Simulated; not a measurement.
All-electron atom: Cf in [Rn] 5f10 7s1 7d1 (not the ground configuration). Method: scalar-relativistic Kohn-Sham, BLYP, spin-unpolarised, spherical densities, finite nucleus; Fermi nuclear charge, rms radius 5.84 fm (estimated from 0.836 A^(1/3) + 0.57 fm); computed with a radial shooting solver on a logarithmic mesh with Libxc functionals.

Unscreened Slater integrals over Kohn-Sham orbitals (cm^-1).

| integral | value |
|---|---|
| F0(7d,7d) | 15878 |
| F2(7d,7d) | 9072.4 |
| F4(7d,7d) | 6215.4 |
| F0(7d,7s) | 19805 |
| G2(7d,7s) | 440.16 |
| F0(7d,5f) | 20637 |
| F2(7d,5f) | 1060.0 |
| F4(7d,5f) | 419.42 |
| G1(7d,5f) | 429.58 |
| G3(7d,5f) | 330.14 |
| G5(7d,5f) | 249.64 |
| F0(7d,6p) | 20512 |
| F2(7d,6p) | 1561.4 |
| G1(7d,6p) | 1118.6 |
| G3(7d,6p) | 711.11 |
| F0(7s,7s) | 55159 |
| F0(7s,5f) | 69732 |
| G3(7s,5f) | 4130.3 |
| F0(7s,6p) | 67665 |
| G1(7s,6p) | 7091.6 |
| F0(5f,5f) | 169090 |
| F2(5f,5f) | 82224 |
| F4(5f,5f) | 53207 |
| F6(5f,5f) | 38908 |
| F0(5f,6p) | 134410 |
| F2(5f,6p) | 58653 |
| G2(5f,6p) | 39296 |
| G4(5f,6p) | 28628 |
| F0(6p,6p) | 119330 |
| F2(6p,6p) | 64872 |

Derived for the open shells (J is the average intra-shell exchange parameter used in DFT+U). 5f: F4/F2 = 0.647, F6/F2 = 0.473, J = (286 F2 + 195 F4 + 250 F6)/6435 = 6778 cm^-1. 7d: Racah B = F2/49 - 5 F4/441 = 114.7 cm^-1, C = 35 F4/441 = 493.3 cm^-1, C/B = 4.30, F4/F2 = 0.685, J = (F2 + F4)/14 = 1092 cm^-1.

Timing: the run behind this took 0.72 s of wall time on one thread (processor not recorded).
